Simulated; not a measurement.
Program: an electronic-structure code. Geometries: PBE0-D4/def2-TZVP. ΔE: electronic, gas phase. CBS: MP2 limit from def2 TZ/QZ plus the TZ coupled-cluster correction, frozen cores. This one scheme is used for every species. Functionals use def2-TZVPP. One conformer a species, not always the lowest.

Reaction (cleavage of the B–Si bond): `CB[SiH](N)N` + PH₃ → `CBP` + `N[SiH2]N`

```json
{"species": "`CB[SiH](N)N`", "revPBE energy (Eh)": "-467.36943"}
{"species": "PH₃", "revPBE energy (Eh)": "-343.08779"}
{"species": "`CBP`", "revPBE energy (Eh)": "-407.85703"}
{"species": "`N[SiH2]N`", "revPBE energy (Eh)": "-402.62340"}
```

(1) Work out ΔE.

Largest T1 diagnostic among the species: 0.015.

## Answers

(1) ΔE = (-407.85703) + (-402.62340) − (-467.36943) − (-343.08779) = -0.02321 Eh = -60.9 kJ/mol. CCSD(T)/CBS gives -61.6 kJ/mol.

From BLYP to BHLYP (50 % exact exchange), in def2-TZVPP and without D4, ΔE moves by −3.4 kJ/mol. Leaving LDA and LC-ωPBE aside and taking each functional with its dispersion term where it has one, the values, not all of them listed here, spread over 8.6 kJ/mol, from PBE-QIDH to BLYP-D4. The D4 term adds +3.7 kJ/mol with B3LYP and +2.5 kJ/mol with PBE0; it sums over pairs of atoms, weighted by their polarisabilities, and B3LYP, whose exchange is more repulsive, gets the larger term.

B3LYP here is the variant with VWN-RPA as its local correlation; programs differ in this.

Wall-clock times of runs on species here (4 to 14 atoms): BLYP-D4/def2-TZVPP single point (4 runs), 0.6 to 11 s each; PBE0-D4/def2-TZVP vibrational analysis (4 runs), 8.5 s to 9.6 min each. They ran on 2 to 4 threads of AMD EPYC 7R13 or Intel Xeon Platinum 8375C (where recorded). Some hosts were shared, and the program was a development build.
